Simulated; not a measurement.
Species: neutral oganesson. Configuration: [Rn] 5f14 6d10 7s2 7p6 (a chosen configuration; the ground configuration is not known).

Calculated with a radial shooting solver on a logarithmic mesh with Libxc functionals: scalar-relativistic Kohn-Sham, LDA (Slater exchange, Perdew-Wang correlation), spin-polarised, spherical densities, finite nucleus; Fermi nuclear charge, rms radius 6.14 fm (estimated from 0.836 A^(1/3) + 0.57 fm).

Energy parts (Ry):
total: -108262.3616
kinetic: 150987.7479
electron-nucleus: -295444.2281
Hartree: 37655.5119
exchange-correlation: -1461.3933

Orbitals (lengths in bohr, moments of r in powers of bohr; <r^-3> diverges for s and p1/2; r(90%) holds 90 % of the orbital's charge):
| orbital | occ. | eigenvalue (Ry) | <r^4> | <1/r> | <r^-3> | r(90%) |
|---|---|---|---|---|---|---|
| 1s | 2 | -16355.52 | 4.372e-08 | 217.0 | - | 0.0170 |
| 2s | 2 | -3424.386 | 5.104e-06 | 51.14 | - | 0.0591 |
| 2p | 6 | -2464.561 | 7.052e-06 | 33.78 | 150800 | 0.0640 |
| 3s | 2 | -930.7348 | 0.0001848 | 17.88 | - | 0.145 |
| 3p | 6 | -676.6629 | 0.0003035 | 13.25 | 40660 | 0.164 |
| 3d | 10 | -539.5451 | 0.0002504 | 11.78 | 3267 | 0.157 |
| 4s | 2 | -274.1228 | 0.003425 | 7.767 | - | 0.298 |
| 4p | 6 | -192.1200 | 0.006034 | 6.064 | 12080 | 0.344 |
| 4d | 10 | -140.1343 | 0.007380 | 5.387 | 922.2 | 0.363 |
| 4f | 14 | -94.06822 | 0.006476 | 5.007 | 216.4 | 0.353 |
| 5s | 2 | -75.91999 | 0.04729 | 3.706 | - | 0.571 |
| 5p | 6 | -48.14215 | 0.09183 | 2.941 | 3616 | 0.675 |
| 5d | 10 | -28.77632 | 0.1518 | 2.520 | 248.4 | 0.768 |
| 6s | 2 | -16.33260 | 0.7061 | 1.742 | - | 1.12 |
| 5f | 14 | -11.39105 | 0.2940 | 2.114 | 45.76 | 0.908 |
| 6p | 6 | -8.25013 | 1.752 | 1.334 | 842.2 | 1.41 |
| 6d | 10 | -2.66629 | 5.595 | 1.001 | 41.57 | 1.89 |
| 7s | 2 | -2.05990 | 18.65 | 0.7271 | - | 2.55 |
| 7p | 6 | -0.53742 | 110.1 | 0.4698 | 94.34 | 3.98 |

The highest occupied level is 7p at -7.312 eV. The electron density at the nucleus is 7.147e+07 e/bohr^3 (large components only).

Time and hardware: the run behind this took 0.47 s of wall time on one thread (processor not recorded).
